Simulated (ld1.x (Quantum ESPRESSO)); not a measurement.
## Re (Z = 75): TM pseudisation with PBE, fully relativistic reference atom.

Input for ld1.x (Quantum ESPRESSO) 7.5:

```
&input
   title='Re', zed=75., rel=2, dft='PBE', iswitch=3,
   config='[Xe] 4f14 5d5 6s0 6p0', rel_dist='average',
   nld=7, rlderiv=2.20, eminld=-9.0, emaxld=5.0, deld=0.04
 /
 &inputp
   pseudotype=2, tm=.true., lloc=-1, rcloc=1.30,
   nlcc=.false.,
   file_pseudopw='Re.UPF', file_wfcaegen='ae.wfc', file_wfcncgen='nc.wfc', file_beta='beta', file_chi='chi'
 /
4
5S  1  0   2.00   0.00  1.40  1.40  0.0
5P  2  1   6.00   0.00  1.15  1.15  0.0
5D  3  2   5.00   0.00  2.00  2.00  0.0
4F  4  3  14.00   0.00  0.90  0.90  0.0
 &test
   configts(1)='4f14 5s2 5p6 5d5 6s0 6p0'
 /
```

Command:

```bash
ld1.x < Re.in > Re.out
```

Output (shortened: banner, matrices, multipoles, cross overlaps and the repeated all-electron block are left out):

```
[... start of the log left out ...]
     Wfc 5D LC norm =  0.99983873 SC norm =  0.00016118 missing  0.00000009

     Wfc 5D LC norm =  0.99984878 SC norm =  0.00014425 missing  0.00000697

     Wfc 4F LC norm =  0.99894821 SC norm =  0.00105179 missing  0.00000000

     Wfc 4F LC norm =  0.99897116 SC norm =  0.00102880 missing  0.00000004

      Wfc   5S  rcut= 1.394  Using Troullier-Martins method

      Wfc   5P  rcut= 1.142  Using Troullier-Martins method

      Wfc   5P  rcut= 1.142  Using Troullier-Martins method

      Wfc   5D  rcut= 1.979  Using Troullier-Martins method

      Wfc   5D  rcut= 1.979  Using Troullier-Martins method

      Wfc   4F  rcut= 0.889  Using Troullier-Martins method

      Wfc   4F  rcut= 0.889  Using Troullier-Martins method

     ------------------- End of pseudopotential generation -------------------

     Computing logarithmic derivative in   2.20071

       Warning: n=4, l=3 expected 0 nodes, found 1
       Setting wfc to zero for this iteration
       (This warning will only be printed once per wavefunction)

 %%%%%%%%%%%%%%%%%%%%%%%%%%%%%%%%%%%%%%%%%%%%%%%%%%%%%%%%%%%%%%%%%%%%%%%%%%%%%%
     Error in routine run_pseudo (1):
     Errors in PS-KS equation
 %%%%%%%%%%%%%%%%%%%%%%%%%%%%%%%%%%%%%%%%%%%%%%%%%%%%%%%%%%%%%%%%%%%%%%%%%%%%%%

     stopping ...
```

The run stopped because the pseudo-atom solver did not find the valence states with the expected number of nodes, which is the usual sign of a ghost state.

The run took about 1.3 s on one core of a shared server CPU.
